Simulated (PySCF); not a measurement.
PySCF input for C2H9BOSi, SMILES COB(C)[SiH3], PBE/def2-TZVP. Coordinates come from a B3LYP-D3(BJ)/def2-SVP optimisation. The structure was generated by enumeration, and PubChem lists no compound with its InChIKey, so it may never have been made. The values are those of a single conformer.

```python
import numpy as np
from pyscf import gto, scf, dft, lo
from pyscf.data import radii
from pyscf.prop.polarizability import rks as pol

mol = gto.M(
    atom='''
    B    -0.55949826   -0.17276129    0.13373460
    C    -1.95753770   -0.27609138    0.84819138
    H    -2.62432185   -1.01866709    0.38239628
    H    -2.46215501    0.70725965    0.84625408
    H    -1.82680975   -0.53249531    1.91517052
    O    -0.34449091   -0.97235347   -0.93525076
    C     0.83239939   -1.03217157   -1.71326070
    H     1.22818503   -2.05959373   -1.69145618
    H     0.59057848   -0.77414684   -2.75624819
    H     1.61332174   -0.34339768   -1.34931330
    Si    0.86108655    1.14361371    0.82858318
    H     1.25245280    2.15700505   -0.20467481
    H     2.12519581    0.45241388    1.24334893
    H     0.35258972    1.89324213    2.01810714
    ''',
    basis='def2-TZVP',
    charge=0,
    spin=0,
    max_memory=1600,
    verbose=4,
)
mf = dft.RKS(mol, xc='pbe').density_fit(auxbasis='def2-universal-jkfit')
mf.grids.level = 3
mf.conv_tol = 1e-10
mf.max_cycle = 100
mf.kernel()
mf.analyze()

dm = mf.make_rdm1()
dma, dmb = (dm[0], dm[1]) if dm.ndim == 3 else (dm / 2, dm / 2)
S, Zs, sl = mol.intor('int1e_ovlp'), mol.atom_charges(), mol.aoslice_by_atom()[:, 2:]
def atom_sum(d, blocks=sl):
    return np.array([d[p0:p1].sum() for p0, p1 in blocks])
pop = {'Mulliken': (atom_sum(np.diag(dma @ S)), atom_sum(np.diag(dmb @ S)))}
for name, c in (('lowdin', lo.orth_ao(mol, 'lowdin', pre_orth_ao=None)), ('meta_lowdin', lo.orth_ao(mol, 'meta_lowdin'))):
    c = S @ c
    pop[name] = (atom_sum(np.diag(c.T @ dma @ c)), atom_sum(np.diag(c.T @ dmb @ c)))
orbo = mf.mo_coeff[:, mf.mo_occ > 0]
c = S @ lo.vec_lowdin(lo.iao.iao(mol, orbo), S)
ref = lo.iao.reference_mol(mol).aoslice_by_atom()[:, 2:]
pop['IAO'] = (atom_sum(np.diag(c.T @ dma @ c), ref), atom_sum(np.diag(c.T @ dmb @ c), ref))
for name, (a, b) in pop.items():
    print(name, 'charges', (Zs - a - b).round(4), 'spin', (a - b).round(4))
PS, RS = (dma + dmb) @ S, (dma - dmb) @ S
mayer = np.array([[(PS[a:b, c:d] * PS[c:d, a:b].T + RS[a:b, c:d] * RS[c:d, a:b].T).sum() for c, d in sl] for a, b in sl])
c = S @ lo.orth_ao(mol, 'lowdin', pre_orth_ao=None)
wa, wb = c.T @ dma @ c, c.T @ dmb @ c
wiberg = np.array([[2 * (wa[a:b, e:f]**2 + wb[a:b, e:f]**2).sum() for e, f in sl] for a, b in sl])
for i in range(mol.natm):
    for j in range(i):
        if max(mayer[i, j], wiberg[i, j]) > 0.1:
            print(f'bond order {mol.atom_symbol(j)}{j + 1}-{mol.atom_symbol(i)}{i + 1}: Mayer {mayer[i, j]:.3f}, Wiberg (Lowdin) {wiberg[i, j]:.3f}')
# multipoles about the centre of nuclear charge
Zn = np.array([gto.charge(mol.atom_pure_symbol(i)) for i in range(mol.natm)])
O = Zn @ mol.atom_coords() / Zn.sum()
R = mol.atom_coords() - O
with mol.with_common_orig(O):
    r, rr = mol.intor('int1e_r'), mol.intor('int1e_rr').reshape(3, 3, mol.nao, mol.nao)
dip = (Zs @ R - np.einsum('xij,ij->x', r, dma + dmb)) * 2.541746473
q2 = np.einsum('a,ax,ay->xy', Zs, R, R) - np.einsum('xyij,ij->xy', rr, dma + dmb)
quad = (1.5 * q2 - 0.5 * np.trace(q2) * np.eye(3)) * 1.3450342
print('dipole / D', dip.round(4), 'traceless quadrupole (Buckingham) / D A', quad.round(4))
# charges fitted to the electrostatic potential on shells of 1.4 to 2.0 van der Waals radii
rv = radii.VDW[Zn]
leb = dft.LebedevGrid.MakeAngularGrid(50)[:, :3]
pts = np.vstack([p for s in (1.4, 1.6, 1.8, 2.0) for i in range(mol.natm) for p in [mol.atom_coord(i) + s * rv[i] * leb]
                 for p in [p[(np.linalg.norm(p[:, None] - mol.atom_coords(), axis=2) >= s * rv - 1e-6).all(1)]]])
A = 1 / np.linalg.norm(pts[:, None] - mol.atom_coords(), axis=2)
V = A @ Zs - np.hstack([np.einsum('gij,ij->g', mol.intor('int1e_grids', grids=p), dma + dmb) for p in np.array_split(pts, 40)])
n = mol.natm
esp = np.linalg.solve(np.block([[A.T @ A, np.ones((n, 1))], [np.ones((1, n)), np.zeros((1, 1))]]), np.r_[A.T @ V, mol.charge])[:n]
print('ESP charges', esp.round(4))
p = pol.Polarizability(mf)
p.max_cycle_cphf = 60
try:
    alpha = p.polarizability()
except RuntimeError as err:
    print('polarisability failed:', err)
```

It prints:

```
[...]
MO #172 energy= 3.10842711082196   occ= 0
MO #173 energy= 3.15009090320881   occ= 0
MO #174 energy= 3.20815656126918   occ= 0
MO #175 energy= 3.25113352746406   occ= 0
MO #176 energy= 3.27236588987761   occ= 0
MO #177 energy= 3.30578571095589   occ= 0
MO #178 energy= 3.38966319102511   occ= 0
MO #179 energy= 3.42397184360024   occ= 0
MO #180 energy= 3.47188779134386   occ= 0
MO #181 energy= 3.49303411900735   occ= 0
MO #182 energy= 3.54590737877874   occ= 0
MO #183 energy= 3.55391203947314   occ= 0
MO #184 energy= 3.56283451048822   occ= 0
MO #185 energy= 3.61417448235764   occ= 0
MO #186 energy= 3.63750440129404   occ= 0
MO #187 energy= 3.73987573555166   occ= 0
MO #188 energy= 3.85627785029524   occ= 0
MO #189 energy= 4.08419727121036   occ= 0
MO #190 energy= 4.17460452374711   occ= 0
MO #191 energy= 4.18809989299545   occ= 0
MO #192 energy= 4.19873228099509   occ= 0
MO #193 energy= 4.28617567233678   occ= 0
MO #194 energy= 4.31473096911694   occ= 0
MO #195 energy= 4.5265231943944    occ= 0
MO #196 energy= 5.16666074440658   occ= 0
MO #197 energy= 5.20876497561488   occ= 0
MO #198 energy= 5.50909533599273   occ= 0
MO #199 energy= 5.54386747025566   occ= 0
MO #200 energy= 5.7234141887639    occ= 0
MO #201 energy= 5.97524884696208   occ= 0
MO #202 energy= 6.04530721039712   occ= 0
MO #203 energy= 6.066132149565     occ= 0
MO #204 energy= 6.10902427762035   occ= 0
MO #205 energy= 6.30069068594995   occ= 0
MO #206 energy= 6.43416561096664   occ= 0
MO #207 energy= 6.57434527126934   occ= 0
MO #208 energy= 6.73429165816439   occ= 0
MO #209 energy= 6.90076118710969   occ= 0
MO #210 energy= 7.09954573853958   occ= 0
MO #211 energy= 10.854371809546    occ= 0
MO #212 energy= 14.7062291258854   occ= 0
MO #213 energy= 22.0231570175642   occ= 0
MO #214 energy= 22.0855722338005   occ= 0
MO #215 energy= 43.4608117928543   occ= 0
 ** Mulliken pop on meta-lowdin orthogonal AOs  **
 ** Mulliken pop  **
pop of  0 B 1s            1.99960
pop of  0 B 2s            0.83966
pop of  0 B 3s            0.00361
pop of  0 B 4s            0.00028
pop of  0 B 5s            0.00052
pop of  0 B 2px           0.83007
pop of  0 B 2py           0.58218
pop of  0 B 2pz           0.57428
pop of  0 B 3px           0.00442
pop of  0 B 3py           0.00634
pop of  0 B 3pz           0.00647
pop of  0 B 4px           0.00090
pop of  0 B 4py           0.00113
pop of  0 B 4pz           0.00155
pop of  0 B 3dxy          0.00172
pop of  0 B 3dyz          0.00123
pop of  0 B 3dz^2         0.00207
pop of  0 B 3dxz          0.00133
pop of  0 B 3dx2-y2       0.00075
pop of  0 B 4dxy          0.00044
pop of  0 B 4dyz          0.00029
pop of  0 B 4dz^2         0.00046
pop of  0 B 4dxz          0.00049
pop of  0 B 4dx2-y2       0.00048
pop of  0 B 4f-3          0.00028
pop of  0 B 4f-2          0.00050
pop of  0 B 4f-1          0.00041
pop of  0 B 4f+0          0.00028
pop of  0 B 4f+1          0.00022
pop of  0 B 4f+2          0.00031
pop of  0 B 4f+3          0.00024
pop of  1 C 1s            1.99985
pop of  1 C 2s            1.03841
pop of  1 C 3s            0.00202
pop of  1 C 4s            0.00140
pop of  1 C 5s            0.00007
pop of  1 C 2px           1.16230
pop of  1 C 2py           1.11478
pop of  1 C 2pz           1.13279
pop of  1 C 3px           0.00126
pop of  1 C 3py           0.00180
pop of  1 C 3pz           0.00178
pop of  1 C 4px           0.00054
pop of  1 C 4py           0.00030
pop of  1 C 4pz           0.00035
pop of  1 C 3dxy          0.00055
pop of  1 C 3dyz          0.00032
pop of  1 C 3dz^2         0.00076
pop of  1 C 3dxz          0.00037
pop of  1 C 3dx2-y2       0.00058
pop of  1 C 4dxy          0.00039
pop of  1 C 4dyz          0.00010
pop of  1 C 4dz^2         0.00025
pop of  1 C 4dxz          0.00014
pop of  1 C 4dx2-y2       0.00007
pop of  1 C 4f-3          0.00006
pop of  1 C 4f-2          0.00022
pop of  1 C 4f-1          0.00026
pop of  1 C 4f+0          0.00067
pop of  1 C 4f+1          0.00011
pop of  1 C 4f+2          0.00009
pop of  1 C 4f+3          0.00073
pop of  2 H 1s            0.86820
pop of  2 H 2s            0.00489
pop of  2 H 3s            0.00240
pop of  2 H 2px           0.00022
pop of  2 H 2py           0.00025
pop of  2 H 2pz           0.00015
pop of  3 H 1s            0.85686
pop of  3 H 2s            0.00353
pop of  3 H 3s            0.00227
pop of  3 H 2px           0.00021
pop of  3 H 2py           0.00040
pop of  3 H 2pz           0.00009
pop of  4 H 1s            0.85705
pop of  4 H 2s            0.00353
pop of  4 H 3s            0.00227
pop of  4 H 2px           0.00010
pop of  4 H 2py           0.00008
pop of  4 H 2pz           0.00052
pop of  5 O 1s            1.99993
pop of  5 O 2s            1.53449
pop of  5 O 3s            0.00306
pop of  5 O 4s            0.00060
pop of  5 O 5s            0.00002
pop of  5 O 2px           1.52234
pop of  5 O 2py           1.69033
pop of  5 O 2pz           1.51971
pop of  5 O 3px           0.00388
pop of  5 O 3py           0.00306
pop of  5 O 3pz           0.00308
pop of  5 O 4px           0.00013
pop of  5 O 4py           0.00021
pop of  5 O 4pz           0.00016
pop of  5 O 3dxy          0.00099
pop of  5 O 3dyz          0.00217
pop of  5 O 3dz^2         0.00096
pop of  5 O 3dxz          0.00160
pop of  5 O 3dx2-y2       0.00205
pop of  5 O 4dxy          0.00005
pop of  5 O 4dyz          0.00028
pop of  5 O 4dz^2         0.00007
pop of  5 O 4dxz          0.00010
pop of  5 O 4dx2-y2       0.00012
pop of  5 O 4f-3          0.00002
pop of  5 O 4f-2          0.00018
pop of  5 O 4f-1          0.00029
pop of  5 O 4f+0          0.00013
pop of  5 O 4f+1          0.00016
pop of  5 O 4f+2          0.00034
pop of  5 O 4f+3          0.00006
pop of  6 C 1s            1.99985
pop of  6 C 2s            1.02436
pop of  6 C 3s            0.00328
pop of  6 C 4s            0.00119
pop of  6 C 5s            0.00009
pop of  6 C 2px           0.89031
pop of  6 C 2py           1.14940
pop of  6 C 2pz           1.03797
pop of  6 C 3px           0.00632
pop of  6 C 3py           0.00316
pop of  6 C 3pz           0.00349
pop of  6 C 4px           0.00059
pop of  6 C 4py           0.00033
pop of  6 C 4pz           0.00047
pop of  6 C 3dxy          0.00203
pop of  6 C 3dyz          0.00130
pop of  6 C 3dz^2         0.00209
pop of  6 C 3dxz          0.00185
pop of  6 C 3dx2-y2       0.00148
pop of  6 C 4dxy          0.00020
pop of  6 C 4dyz          0.00007
pop of  6 C 4dz^2         0.00016
pop of  6 C 4dxz          0.00006
pop of  6 C 4dx2-y2       0.00015
pop of  6 C 4f-3          0.00026
pop of  6 C 4f-2          0.00012
pop of  6 C 4f-1          0.00023
pop of  6 C 4f+0          0.00057
pop of  6 C 4f+1          0.00034
pop of  6 C 4f+2          0.00013
pop of  6 C 4f+3          0.00050
pop of  7 H 1s            0.86475
pop of  7 H 2s            0.00471
pop of  7 H 3s            0.00275
pop of  7 H 2px           0.00018
pop of  7 H 2py           0.00066
pop of  7 H 2pz           0.00007
pop of  8 H 1s            0.86496
pop of  8 H 2s            0.00470
pop of  8 H 3s            0.00275
pop of  8 H 2px           0.00018
pop of  8 H 2py           0.00010
pop of  8 H 2pz           0.00064
pop of  9 H 1s            0.88212
pop of  9 H 2s            0.00412
pop of  9 H 3s            0.00247
pop of  9 H 2px           0.00052
pop of  9 H 2py           0.00034
pop of  9 H 2pz           0.00018
pop of  10 Si 1s          1.99998
pop of  10 Si 2s          1.99954
pop of  10 Si 3s          1.12046
pop of  10 Si 4s          0.00266
pop of  10 Si 5s          0.00023
pop of  10 Si 2px         1.99978
pop of  10 Si 2py         1.99978
pop of  10 Si 2pz         1.99978
pop of  10 Si 3px         0.88478
pop of  10 Si 3py         0.88883
pop of  10 Si 3pz         0.87087
pop of  10 Si 4px         0.00552
pop of  10 Si 4py         0.00542
pop of  10 Si 4pz         0.00526
pop of  10 Si 5px         0.00066
pop of  10 Si 5py         0.00059
pop of  10 Si 5pz         0.00055
pop of  10 Si 6px         0.00007
pop of  10 Si 6py         0.00007
pop of  10 Si 6pz         0.00007
pop of  10 Si 3dxy        0.00480
pop of  10 Si 3dyz        0.00549
pop of  10 Si 3dz^2       0.00264
pop of  10 Si 3dxz        0.00285
pop of  10 Si 3dx2-y2     0.00097
pop of  10 Si 4dxy        0.00127
pop of  10 Si 4dyz        0.00238
pop of  10 Si 4dz^2       0.00081
pop of  10 Si 4dxz        0.00098
pop of  10 Si 4dx2-y2     0.00099
pop of  10 Si 4f-3        0.00037
pop of  10 Si 4f-2        0.00068
pop of  10 Si 4f-1        0.00047
pop of  10 Si 4f+0        0.00004
pop of  10 Si 4f+1        0.00009
pop of  10 Si 4f+2        0.00010
pop of  10 Si 4f+3        0.00006
pop of  11 H 1s           1.06175
pop of  11 H 2s           0.00250
pop of  11 H 3s           0.00044
pop of  11 H 2px          0.00021
pop of  11 H 2py          0.00129
pop of  11 H 2pz          0.00125
pop of  12 H 1s           1.06180
pop of  12 H 2s           0.00250
pop of  12 H 3s           0.00044
pop of  12 H 2px          0.00195
pop of  12 H 2py          0.00056
pop of  12 H 2pz          0.00024
pop of  13 H 1s           1.06142
pop of  13 H 2s           0.00269
pop of  13 H 3s           0.00037
pop of  13 H 2px          0.00031
pop of  13 H 2py          0.00070
pop of  13 H 2pz          0.00171
 [note: PySCF takes these on meta-Lowdin orbitals]
 ** Mulliken atomic charges  **
charge of    0B =      0.13748
charge of    1C =     -0.46331
charge of    2H =      0.12389
charge of    3H =      0.13664
charge of    4H =      0.13644
charge of    5O =     -0.29057
charge of    6C =     -0.13234
charge of    7H =      0.12688
charge of    8H =      0.12668
charge of    9H =      0.11025
charge of   10Si =      0.19009
charge of   11H =     -0.06744
charge of   12H =     -0.06748
charge of   13H =     -0.06720
Dipole moment(X, Y, Z, Debye):  0.25647, -0.72200, -1.00784
Mulliken charges [ 0.2023 -0.4121  0.1262  0.134   0.134  -0.1771 -0.1945  0.1326  0.1325
  0.1136 -0.1157 -0.0231 -0.0231 -0.0296] spin [0. 0. 0. 0. 0. 0. 0. 0. 0. 0. 0. 0. 0. 0.]
lowdin charges [-0.7921 -0.2795  0.1421  0.1553  0.155   0.3883 -0.3108  0.117   0.117
  0.1177  0.2482 -0.0194 -0.0195 -0.0194] spin [0. 0. 0. 0. 0. 0. 0. 0. 0. 0. 0. 0. 0. 0.]
meta_lowdin charges [ 0.1375 -0.4633  0.1239  0.1366  0.1364 -0.2906 -0.1323  0.1269  0.1267
  0.1103  0.1901 -0.0674 -0.0675 -0.0672] spin [0. 0. 0. 0. 0. 0. 0. 0. 0. 0. 0. 0. 0. 0.]
IAO charges [ 0.1573 -0.5826  0.1541  0.1652  0.165  -0.306  -0.2123  0.157   0.1568
  0.1342  0.2907 -0.0939 -0.0939 -0.0915] spin [0. 0. 0. 0. 0. 0. 0. 0. 0. 0. 0. 0. 0. 0.]
bond order B1-C2: Mayer 1.022, Wiberg (Lowdin) 1.355
bond order B1-H3: Mayer 0.015, Wiberg (Lowdin) 0.120
bond order C2-H3: Mayer 0.941, Wiberg (Lowdin) 0.863
bond order B1-H4: Mayer 0.025, Wiberg (Lowdin) 0.131
bond order C2-H4: Mayer 0.934, Wiberg (Lowdin) 0.847
bond order B1-H5: Mayer 0.024, Wiberg (Lowdin) 0.131
bond order C2-H5: Mayer 0.935, Wiberg (Lowdin) 0.848
bond order B1-O6: Mayer 1.387, Wiberg (Lowdin) 1.920
bond order C2-O6: Mayer -0.021, Wiberg (Lowdin) 0.127
bond order B1-C7: Mayer 0.039, Wiberg (Lowdin) 0.267
bond order O6-C7: Mayer 0.931, Wiberg (Lowdin) 1.405
bond order C7-H8: Mayer 0.963, Wiberg (Lowdin) 0.932
bond order C7-H9: Mayer 0.963, Wiberg (Lowdin) 0.932
bond order C7-H10: Mayer 0.957, Wiberg (Lowdin) 0.904
bond order B1-Si11: Mayer 0.935, Wiberg (Lowdin) 1.093
bond order C2-Si11: Mayer -0.025, Wiberg (Lowdin) 0.125
bond order O6-Si11: Mayer 0.007, Wiberg (Lowdin) 0.105
bond order Si11-H12: Mayer 0.941, Wiberg (Lowdin) 0.934
bond order Si11-H13: Mayer 0.940, Wiberg (Lowdin) 0.934
bond order Si11-H14: Mayer 0.952, Wiberg (Lowdin) 0.935
dipole / D [ 0.2565 -0.722  -1.0078] traceless quadrupole (Buckingham) / D A [[-0.9927 -4.2885 -3.8769]
 [-4.2885 -1.6775 -0.5105]
 [-3.8769 -0.5105  2.6702]]
ESP charges [ 0.61   -0.8211  0.1834  0.1939  0.195  -0.2748 -0.3504  0.1646  0.1611
  0.127  -0.0972 -0.0317 -0.0328 -0.0269]
Isotropic polarizability 76.404604949
Polarizability anisotropy 6.38804978487
```

Self-consistency was reached. Polarizabilities are in bohr³. The printed anisotropy is formed from the diagonal elements alone, so it depends on the orientation of the molecule; the off-diagonal elements are large here (xy 4.84, xz -5.33, yz 10.04), and the true, rotation-invariant anisotropy is much larger.

Cost: around 110 core-seconds (rough).
